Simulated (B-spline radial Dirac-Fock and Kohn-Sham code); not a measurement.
## X-ray lines that fill the K vacancy in Md⁵⁺

System: mendelevium as Md⁵⁺ in the configuration [Rn] 5f10.

Input file task.json (cfg lists n, l and occupation; rrms is the nuclear radius in fm):

```json
{"items": [{
  "Z": 101,
  "q": 5,
  "cfg": [[1, 0, 2], [2, 0, 2], [2, 1, 6], [3, 0, 2], [3, 1, 6], [3, 2, 10], [4, 0, 2], [4, 1, 6], [4, 2, 10], [4, 3, 14], [5, 0, 2], [5, 1, 6], [5, 2, 10], [5, 3, 10], [6, 0, 2], [6, 1, 6]],
  "A": 258,
  "rrms": 5.8921,
  "do": ["binding", "quiet", "decay"],
  "holes": ["K", "L1", "L2", "L3", "M1", "M2", "M3", "M4", "M5", "N1", "N2", "N3", "N4", "N5", "N6", "N7"]
}]}
```

Run with: `python xray_run.py task.json out`

Level of theory: a relativistic independent-particle model: LDA orbitals of the hole state, radiative multipoles to third order, Auger rates from the Coulomb interaction with a continuum orbital, Dirac-Fock energies; a radial finite-basis atomic code.

| line | multipole | energy (eV) | width (meV) | share (%) |
| --- | --- | --- | --- | --- |
| K-L1 | M1 | 117123.4 | 312 | 0.237 |
| Kα2 | E1 | 118082.8 | 40200 | 30.5 |
| Kα1 | E1 | 124165.0 | 61300 | 46.5 |
| K-M1 | M1 | 138073.0 | 101 | 0.0766 |
| Kβ3 | E1 | 138510.6 | 7080 | 5.38 |
| Kβ1 | E1 | 139957.0 | 14300 | 10.9 |
| Kβ5'' | E2 | 140628.1 | 307 | 0.233 |
| Kβ5' | E2 | 140900.7 | 330 | 0.250 |
| K-N1 | M1 | 143489.8 | 30.5 | 0.0232 |
| Kβ2'' | E1 | 143693.5 | 1820 | 1.38 |
| Kβ2' | E1 | 144091.2 | 3880 | 2.95 |
| K-N4 | E2 | 144410.1 | 96.7 | 0.0735 |
| K-N5 | E2 | 144480.3 | 105 | 0.0795 |
| K-O2 | E1 | 145131.9 | 479 | 0.364 |
| K-O3 | E1 | 145234.4 | 1020 | 0.777 |
| K-O4 | E2 | 145363.1 | 23.1 | 0.0176 |
| K-O5 | E2 | 145378.6 | 24.8 | 0.0188 |
| K-P2 | E1 | 145493.9 | 94.7 | 0.0720 |
| K-P3 | E1 | 145513.9 | 191 | 0.145 |

The listed lines hold 100.0 % of the radiative rate. The radiative width is 132 eV in the length form and 135 eV in the velocity form; the two differ because the transition energies are not eigenvalue differences of the potential that gave the orbitals. Kα2/Kα1 is 0.656 and Kβ/Kα is 0.295.

Values without a named source are computed, but for edge energies of neutral atoms, which are taken from tables.
